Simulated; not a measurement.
`C[C@H]1O[C@@H]1Br` + `[OH][Al]([F])[F]` → `C[O][Al]([F])[F]` + `BrC1CO1` at 500 K and 1 bar (substitution at a C–C bond).

Program: an electronic-structure code. Geometries: PBE0-D4/def2-TZVP. ΔE: electronic, gas phase. CCSD(T)/CBS is the MP2 limit (def2-TZVPP, def2-QZVPP) plus CCSD(T) − MP2 in def2-TZVPP, frozen cores. For Br outer-core shells are correlated without core-valence functions, which leaves a few kJ/mol of doubt a bond. Scalar relativity is left out up to krypton. One conformer a species, not always the lowest.

```
            species  CCSD(T)/CBS energy (Eh)  H − E (kJ/mol)  S (J/(mol·K))
`C[C@H]1O[C@@H]1Br`              -2765.61403           237.8          376.1
 `[OH][Al]([F])[F]`               -517.59653            81.6          340.5
 `C[O][Al]([F])[F]`               -556.83340           165.8          399.1
          `BrC1CO1`              -2726.34478           154.8          328.9
```

H − E and S are ideal-gas, rigid-rotor, harmonic terms from PBE0-D4/def2-TZVP, for one conformer and one mirror image of each species. 1 Eh = 2625.50 kJ/mol, R = 8.31446 J/(mol·K).

Question: By hand: ΔE, ΔH, ΔS and ΔG.

Answer: ΔE = (-556.83340) + (-2726.34478) − (-2765.61403) − (-517.59653) = 0.03238 Eh = 85.0 kJ/mol. Δ(H − E) = 165.8 + 154.8 − 237.8 − 81.6 = 1.2, so ΔH = 86.2 kJ/mol. ΔS = 399.1 + 328.9 − 376.1 − 340.5 = 11.4 J/(mol·K). ΔG = 86.2 − 500 × (11.4)/1000 = 80.5 kJ/mol.

Question: By hand: the equilibrium constant, and the temperature at which ΔG would vanish if ΔH and ΔS stayed fixed.

Answer: log₁₀ K = −ΔG/(RT ln 10) = -8.4. ΔG = 0 at ΔH/ΔS = 7561 K, far beyond where these terms or the molecules hold.

The number of gas molecules stays the same, so ΔS is small and ΔH decides. A doubt of 5 kJ/mol in ΔE shifts log₁₀ K by 0.5 here. Other conformers and mirror images would add mixing entropy, several J/(mol·K) or more a flexible species. These are equilibria of isolated gas molecules and say nothing of rates. Largest T1 diagnostic: 0.013 (customary marks: 0.02 for closed shells, 0.045 for open ones).

Wall-clock times of runs on species here (5 to 10 atoms): PBE0-D4/def2-TZVPP single point (4 runs), 1.2 to 3.1 s each on 2 to 4 threads; MP2/def2-QZVPP single point (4 runs), 9.5 to 20 s each on 2 to 4 threads; PBE0-D4/def2-TZVP relaxation (4 runs), 11 to 36 s each on 2 to 4 threads; CCSD(T)/def2-TZVPP single point (4 runs), 3.8 to 96 s each on 2 to 4 threads, plus one NVIDIA H100 GPU for one of the runs; PBE0-D4/def2-TZVP vibrational analysis (4 runs), 28 s to 1.9 min each on 2 to 4 threads. They ran on various AMD EPYC and Arm Neoverse processors (where recorded). Some hosts and some GPUs were shared, so the times are rough. The program was a development build.
